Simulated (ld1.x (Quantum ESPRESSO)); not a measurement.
**PBE ultrasoft dataset for Zn, scalar-relativistic all-electron reference.**

The input file (ld1.x (Quantum ESPRESSO) 7.5):

```
&input
   title='Zn', zed=30., rel=1, dft='PBE', iswitch=3,
   config='[Ar] 3d10 4s1.5 4p0.5',
   nld=3, rlderiv=3.65, eminld=-3.0, emaxld=5.0, deld=0.02
 /
 &inputp
   pseudotype=3, tm=.true., lloc=-1, rcloc=3.35,
   nlcc=.true., rcore=0.75,
   which_augfun='PSQ', rmatch_augfun_nc=.true.,
   file_pseudopw='Zn.UPF', file_wfcaegen='ae.wfc', file_wfcncgen='nc.wfc', file_beta='beta', file_chi='chi', file_wfcusgen='us.wfc'
 /
6
4S  1  0   1.50   0.00  1.50  1.55  0.0
4S  1  0   0.00   0.15  1.50  1.55  0.0
4P  2  1   0.50   0.00  2.70  3.35  0.0
4P  2  1   0.00   0.35  2.70  3.35  0.0
3D  3  2  10.00   0.00  1.25  1.45  0.0
3D  3  2   0.00   0.60  1.25  1.45  0.0
 &test
   configts(1)='3d10 4s1.5 4p0.5'
 /
```

Command:

```bash
ld1.x < Zn.in > Zn.out
```

The program printed (shortened: banner, matrices, multipoles, cross overlaps and the repeated all-electron block are left out):

```
[... start of the log left out ...]
       r < 0.76 : rho core = a sin(br)/r    a=  21.50  b=   3.20

      Integrated core pseudo-charge :   8.19
      Wfc-us  4S rcutus= 1.566  Estimated cut-off energy=    48.66 Ry
      Wfc-us  4S rcutus= 1.566  Estimated cut-off energy=    17.15 Ry
      Wfc-us  4P rcutus= 3.316  Estimated cut-off energy=     6.89 Ry
      Wfc-us  4P rcutus= 3.316  Estimated cut-off energy=     8.42 Ry
      Wfc-us  3D rcutus= 1.453  Estimated cut-off energy=    55.46 Ry
      Wfc-us  3D rcutus= 1.453  Estimated cut-off energy=    92.58 Ry

     Q pseudized with Bessel functions
     Expected ecutrho=     277.1887 due to l1=  2   l2=  2

       Warning: n=1, l=0 expected 0 nodes, found 1
       Setting wfc to zero for this iteration
       (This warning will only be printed once per wavefunction)

       Zero norm: self consistency problem; state:  2 (l=  0, j=0.0)

     ------------------- End of pseudopotential generation -------------------

     Computing logarithmic derivative in   3.64214

       Warning: n=3, l=2 expected 0 nodes, found 1
       Setting wfc to zero for this iteration
       (This warning will only be printed once per wavefunction)

       Zero norm: self consistency problem; state:  1 (l=  2, j=0.0)
       Zero norm: self consistency problem; state:  2 (l=  0, j=0.0)

 %%%%%%%%%%%%%%%%%%%%%%%%%%%%%%%%%%%%%%%%%%%%%%%%%%%%%%%%%%%%%%%%%%%%%%%%%%%%%%
     Error in routine chargeps (1):
     negative rho
 %%%%%%%%%%%%%%%%%%%%%%%%%%%%%%%%%%%%%%%%%%%%%%%%%%%%%%%%%%%%%%%%%%%%%%%%%%%%%%

     stopping ...
```

The run stopped because the pseudo-density turned negative during the self-consistent test, most likely because a state had been found with a wrong node count and its wave set to zero before.

The run took about 0.4 s on one core of a shared server CPU.
